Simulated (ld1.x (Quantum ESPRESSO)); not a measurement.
# What the settings do to the TM potential of astatine

Base potential:

* Element: At
* Generator: ld1.x (Quantum ESPRESSO) 7.5
* Type: norm-conserving Troullier–Martins (Kleinman–Bylander form)
* Functional: PBE
* Relativity: scalar-relativistic
* Frozen core: [Xe] 4f14 5d10
* Valence charge: 7
* Reference configuration: 6s1.75 6p5.25
* Partial waves: 6p (bound): rc 1.95 bohr; 6s (bound): rc 1.75 bohr
* Local potential: the s channel
* Core correction: none

All-electron outer shells of the reference configuration (PBE, scalar-relativistic, ld1.x):

```json
{"shell": "5p", "level (eV)": "-117.25", "outermost node (bohr)": "0.46", "outermost maximum (bohr)": "0.82"}
{"shell": "5d", "level (eV)": "-40.02", "outermost node (bohr)": "0.49", "outermost maximum (bohr)": "0.97"}
{"shell": "6s", "level (eV)": "-19.61", "outermost node (bohr)": "0.93", "outermost maximum (bohr)": "1.70"}
{"shell": "6p", "level (eV)": "-6.83", "outermost node (bohr)": "1.07", "outermost maximum (bohr)": "2.16"}
```

Cutoffs, loose and tight: the cutoffs (Ry, on a coarse ladder) from which the occupation-weighted sum of valence levels, in a spherical-Bessel basis at the reference potential, stays within 10 and 1 mRy of its value at 400 Ry. They do not see the model core or the augmentation charge, which bear on the density cutoff. Test errors are all-electron minus pseudo excitation energies from the reference, over the configurations 6s2 6p5; 6s2 6p4; 6s2 6p3; 6s1 6p5; 6s2 6p2; 6s2 6p5.3; 6s2 6p1. A dash means not determined; rows that change the core or the reference have their own tests.

```csv
change,outcome,"cutoff, loose","cutoff, tight",bound ghosts,largest test error (meV)
base,generated,35 Ry,60 Ry,none,-107
core correction a·sin(br)/r model core inside 1.44 bohr,generated,35 Ry,60 Ry,none,-274
"core [Xe] 4f14, valence charge 17; reference 5d10 6s2 6p4; waves now 6s (bound): rc 0.70 bohr; 5d (bound): rc 1.75 bohr; 6p (bound): rc 1.85 bohr; local potential the p channel",failed: the pseudo-atom did not reach self-consistency,–,–,–,–
"all radii scaled by about 1.21 (s 2.10, p 2.36 bohr)",generated,30 Ry,50 Ry,none,-87
wave 6s (bound): rc 1.75 bohr becomes 6s (bound): rc 1.06 bohr,failed: run_pseudo: Errors in PS-KS equation,–,–,–,–
fully relativistic,generated,35 Ry,60 Ry,none,-54
wave 6p (bound): rc 1.95 bohr becomes 6p (bound): rc 1.70 bohr,generated,45 Ry,100 Ry,none,-90
"type ultrasoft; waves now 6s (bound): rcut 1.50, rcutus 1.75 bohr; 6s channel at -0.5 Ry: rcut 1.50, rcutus 1.75 bohr; 6p (bound): rcut 1.70, rcutus 1.95 bohr; 6p channel at 1.45 Ry: rcut 1.70, rcutus 1.95 bohr; local potential all-electron potential smoothed inside 1.40 bohr (lloc = -1); augmentation PSQ, inside the norm-conserving radii",failed: chargeps: negative rho,–,–,–,–
core correction a·sin(br)/r model core inside 2.14 bohr,generated,35 Ry,60 Ry,none,-361
```

Problem. What comes out with this change to the base: functional PBEsol?

Solution. outcome: generated; cutoff, loose: 35 Ry; cutoff, tight: 60 Ry; bound ghosts: none; largest test error (meV): -138.

Timing: 10 timed runs behind this (3 unconverged or failed) lasted 0.17 to 4.4 s of wall time each (median 1.7 s), on one thread (processor not recorded).
